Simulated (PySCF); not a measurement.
# What moves σ(O)?

GIAO PBE0/pcSseg-1 on GFN2-xTB geometries (PySCF 2.14.0 with density-fitted response routines, gas phase, non-relativistic):

```csv
SMILES,IAO charge (e) of O,σ(O) (ppm)
CC[Si](C)(OC)OC,-0.643,313.5
CO[Si](C)(Cl)OC,-0.640,291.2
CO[Si](C)(CF)OC,-0.643,310.1
CO[Si](C)(CC#N)OC,-0.642,302.2
CO[Si](C)(OC)S[SiH3],-0.640,289.6
```

(1) Fit σ(O) as a line in the IAO charge of O. How well does it hold?

(2) A further member, `CO[Si](C)(OC)C(F)F`, has x = -0.641. What does the line predict, and what does the calculation give?

## Answers

(1) σ = -4206.6 − 7026.1 x, with x in e; correlation -0.99, rms deviation 1.5 ppm, largest 2.3 ppm at `CC[Si](C)(OC)OC`. A charge says how many electrons sit at the atom, not how easily they circulate, so such a line holds only within like compounds.

(2) The line gives 297.1 ppm; the calculation 308.5 ppm, a difference of 11.4 ppm, outside the usual scatter of the fit.

Cost: 6 timed runs behind this (PBE0/pcSseg-1 NMR shielding; inputs of 16 to 22 atoms) took 18 to 97 s of wall time each (median 46 s), on one thread of various Arm Neoverse and Intel Xeon processors. The hosts were shared with other jobs, which can slow a run.
